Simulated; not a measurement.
Species: neutral polonium. Configuration: [Hg] 6p3.75 6d0.25 (fractional occupations, a model configuration). All-electron calculation, Dirac Kohn-Sham, PBEsol, spin-unpolarised, spherical densities, finite nucleus; open shells fill j = l - 1/2 first; Fermi nuclear charge, rms radius 5.5628 fm. Program: a radial shooting solver on a logarithmic mesh with Libxc functionals.

Normalised radial functions P(r) = r R(r) (large component), r in bohr:

```
   r/bohr * 5p3/2 (the largest magnitude, 1.17, reaches the edge; | marks zero)
 0.003787                             *
 0.005471                             |*
 0.007969                             | *
  0.01151                             |  *
  0.01664                             |    *
  0.02404                             |      *
  0.03473                             |       *
  0.05058                             |     *
  0.07308                            *|
   0.1056                    *        |
   0.1526                    *        |
   0.2222                             |    *
    0.321                             |               *
   0.4638                             | *
   0.6702       *                     |
   0.9683  *                          |
     1.41               *             |
    2.038                          *  |
    2.944                             *
    4.254                             *
    6.195                             *
    8.951                             *
    12.93                             *
    18.69                             *
       27                             *
    39.32                             *
    56.81                             *
```

5p3/2: eigenvalue -99.797 eV, 3 radial nodes at r = 0.0698, 0.199, 0.480 bohr, <r> = 0.947 bohr, 90 % of the charge inside 1.36 bohr.

The calculation behind this needed 0.51 s of wall time on one thread of Arm Neoverse N1. The host was shared, so the time is rough.
